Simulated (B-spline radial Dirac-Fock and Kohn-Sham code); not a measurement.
**Form factor and incoherent scattering function of No⁹⁴⁺**

System: No⁹⁴⁺ in the configuration 1s2 2s2 2p4.

Model: Dirac-Fock densities. Program: a radial atomic solver. f₀ is the Fourier transform of the spherical electron density, S the Waller-Hartree incoherent function, and s = sin θ/λ. The electron scattering factor follows from the Mott-Bethe formula f_e = 0.023934 Å⁻¹·(Z − f₀)/s².

| s (Å⁻¹) | f₀ | S | f_e (Å) |
| --- | --- | --- | --- |
| 0 | 8.000 | 0.000 | – |
| 0.05 | 8.000 | 0.000 | 899.921 |
| 0.1 | 7.999 | 0.002 | 224.982 |
| 0.15 | 7.997 | 0.003 | 99.994 |
| 0.2 | 7.995 | 0.006 | 56.248 |
| 0.25 | 7.993 | 0.009 | 35.999 |
| 0.3 | 7.990 | 0.014 | 25.000 |
| 0.35 | 7.986 | 0.018 | 18.368 |
| 0.4 | 7.982 | 0.024 | 14.064 |
| 0.45 | 7.977 | 0.030 | 11.113 |
| 0.5 | 7.971 | 0.037 | 9.002 |
| 0.6 | 7.959 | 0.054 | 6.252 |
| 0.7 | 7.944 | 0.073 | 4.594 |
| 0.8 | 7.927 | 0.095 | 3.518 |
| 0.9 | 7.907 | 0.120 | 2.780 |
| 1 | 7.886 | 0.148 | 2.253 |
| 1.1 | 7.862 | 0.179 | 1.862 |
| 1.2 | 7.836 | 0.212 | 1.565 |
| 1.4 | 7.779 | 0.286 | 1.151 |
| 1.6 | 7.713 | 0.370 | 0.882 |
| 1.8 | 7.639 | 0.464 | 0.697 |
| 2 | 7.558 | 0.566 | 0.565 |
| 2.5 | 7.325 | 0.856 | 0.363 |
| 3 | 7.056 | 1.186 | 0.252 |
| 3.5 | 6.756 | 1.545 | 0.186 |
| 4 | 6.435 | 1.920 | 0.143 |
| 5 | 5.756 | 2.681 | 0.092 |
| 6 | 5.072 | 3.405 | 0.064 |

f₀ starts at the number of electrons, 8. The sum of ⟨r²⟩ over the electrons is 0.01565 bohr². For an ion f_e diverges as s goes to zero, because of the net charge.

Values without a named source are computed, but for edge energies of neutral atoms, which are taken from tables.
